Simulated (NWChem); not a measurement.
```tsv
	SMILES	formula	geometry optimised at
A	[Cl][Be][I]	BeICl	PBE0/def2-SVP
B	[SH][Ba][SH]	BaH2S2	PBE-D3(BJ)/def2-SVP
C	[Au]([I])<-[C-]#[O+]	CAuIO	PBE0/def2-SVP
D	[In]([I])([I])[F]	InI2F	PBE0/def2-SVP
```

Question: Rank by dipole moment, lowest first, as NWChem gives it at M05-2X/def2-SVP; def2 core potentials past Kr. Flexible species stand in one conformer each, which need not be the lowest.

Answer: A (0.02 D), D (1.60 D), C (4.84 D), B (9.90 D)
